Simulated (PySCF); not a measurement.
C$_{4}$H$_{12}$NSi, charge +1, singlet, geometry from GFN2-xTB (a state made from the parent by changing its charge); M06L/3-21G (PySCF).

The PySCF input:
```python
from pyscf import gto, scf, dft

mol = gto.M(
    atom='''
C     1.506912   -0.964857    1.180814
N     0.932388   -0.187133    0.092915
C     1.955688    0.269902   -0.835757
Si   -0.710271    0.142554   -0.070780
C    -1.865289   -0.556171    1.235660
C    -1.239849    1.179382   -1.545094
H     2.026638   -1.834812    0.776817
H     2.231695   -0.356971    1.724228
H     0.744370   -1.303905    1.875299
H     2.481949   -0.589073   -1.254502
H     2.681558    0.889862   -0.307634
H     1.527449    0.847943   -1.648907
H    -2.899950   -0.299192    1.012779
H    -1.805798   -1.642692    1.289886
H    -1.640359   -0.162950    2.226489
H    -0.760472    2.157751   -1.545621
H    -0.998687    0.692616   -2.489477
H    -2.316090    1.346069   -1.532570
''',
    basis='3-21g',
    charge=1,
    spin=0,
    verbose=4,
)

mf = dft.RKS(mol)
mf.xc = 'm06l'
mf.grids.becke_scheme = dft.gen_grid.stratmann
mf.kernel()
mf.analyze()
```

### Question
Write the output that PySCF gives for this input, abridged.

### Answer

```
PySCF version 2.14.0

[INPUT] verbose = 4
[INPUT] num. atoms = 18
[INPUT] num. electrons = 56
[INPUT] charge = 1
[INPUT] spin (= nelec alpha-beta = 2S) = 0
[INPUT] symmetry False subgroup None
[INPUT] Mole.unit = angstrom
[INPUT] Symbol           X                Y                Z      unit          X                Y                Z       unit  Magmom
[...]
nuclear repulsion = 312.766844009981
number of shells = 56
number of NR pGTOs = 138
number of NR cGTOs = 82
basis = 3-21g
ecp = {}

******** <class 'pyscf.dft.rks.RKS'> ********
method = RKS
initial guess = minao
damping factor = 0
level_shift factor = 0
DIIS = <class 'pyscf.scf.diis.CDIIS'>
diis_start_cycle = 1
diis_space = 8
diis_damp = 0
SCF conv_tol = 1e-09
SCF conv_tol_grad = None
SCF max_cycles = 50
direct_scf = True
direct_scf_tol = 1e-13
XC library pyscf.dft.libxc version 7.1.2
    S. Lehtola, C. Steigemann, M. J. T. Oliveira, and M. A. L. Marques,  SoftwareX 7, 1–5 (2018)
XC functionals = m06l
    Y. Zhao and D. G. Truhlar,  J. Chem. Phys. 125, 194101 (2006)
    Y. Zhao and D. G. Truhlar,  J. Chem. Phys. 125, 194101 (2006)
    Y. Zhao and D. G. Truhlar,  Theor. Chem. Acc. 120, 215 (2008)
radial grids:
    Treutler-Ahlrichs [JCP 102, 346 (1995); DOI:10.1063/1.469408] (M4) radial grids

becke partition: Stratmann, Scuseria, Frisch. CPL, 257, 213 (1996); DOI:10.1016/0009-2614(96)00600-8
pruning grids: <function nwchem_prune>
grids dens level: 3
symmetrized grids: False
atomic radii adjust function: <function treutler_atomic_radii_adjust>
small_rho_cutoff = 0
Set gradient conv threshold to 3.16228e-05
Initial guess from minao.
tot grids = 207256
init E= -501.029749757544
[...]
cycle= 1 E= -500.908635120421  delta_E= 0.121  |g|= 0.491  |ddm|= 3.65
[...]
cycle= 2 E= -500.842824580093  delta_E= 0.0658  |g|= 0.662  |ddm|=  1.1
[...]
cycle= 3 E= -500.958792527695  delta_E= -0.116  |g|= 0.245  |ddm|= 0.835
[...]
cycle= 4 E= -500.974389520282  delta_E= -0.0156  |g|= 0.026  |ddm|= 0.239
[...]
cycle= 5 E= -500.974586207699  delta_E= -0.000197  |g|= 0.00566  |ddm|= 0.0352
[...]
cycle= 6 E= -500.974596468366  delta_E= -1.03e-05  |g|= 0.00221  |ddm|= 0.00955
[...]
cycle= 7 E= -500.974597770576  delta_E= -1.3e-06  |g|= 0.000335  |ddm|= 0.00244
[...]
cycle= 8 E= -500.974597799218  delta_E= -2.86e-08  |g|= 7.62e-05  |ddm|= 0.000412
[...]
cycle= 9 E= -500.974597800989  delta_E= -1.77e-09  |g|= 1.88e-05  |ddm|= 0.000129
[...]
cycle= 10 E= -500.974597801117  delta_E= -1.28e-10  |g|= 2.34e-06  |ddm|= 2.79e-05
[...]
Extra cycle  E= -500.974597801117  delta_E=    0  |g|= 2.32e-06  |ddm|= 5.12e-06
converged SCF energy = -500.974597801117
**** SCF Summaries ****
Total Energy =                        -500.974597801116772
Nuclear Repulsion Energy =             312.766844009981185
One-electron Energy =                -1294.948022848728215
Two-electron Energy =                  481.206581037630315
Two-electron Coulomb Energy =          534.840275329293604
DFT Exchange-Correlation Energy =      -53.633694291663275
HOMO-LUMO gap [eV] =                     4.388490911199648
**** MO energy ****
[...]
 ** Mulliken pop on meta-lowdin orthogonal AOs  **
 ** Mulliken pop  **
 ** Mulliken atomic charges  **
charge of    0C =     -0.18384
charge of    1N =     -0.30208
charge of    2C =     -0.18378
charge of    3Si =      1.01379
charge of    4C =     -0.54419
charge of    5C =     -0.54412
charge of    6H =      0.13327
charge of    7H =      0.13341
charge of    8H =      0.11997
charge of    9H =      0.13340
charge of   10H =      0.13325
charge of   11H =      0.11995
charge of   12H =      0.16159
charge of   13H =      0.16177
charge of   14H =      0.16218
charge of   15H =      0.16174
charge of   16H =      0.16216
charge of   17H =      0.16155

WARN: System has nonzero charge 1; the dipole moment is origin-dependent.
Location of origin: [0. 0. 0.]

Dipole moment(X, Y, Z, Debye): -0.63069,  0.12648, -0.06214
```
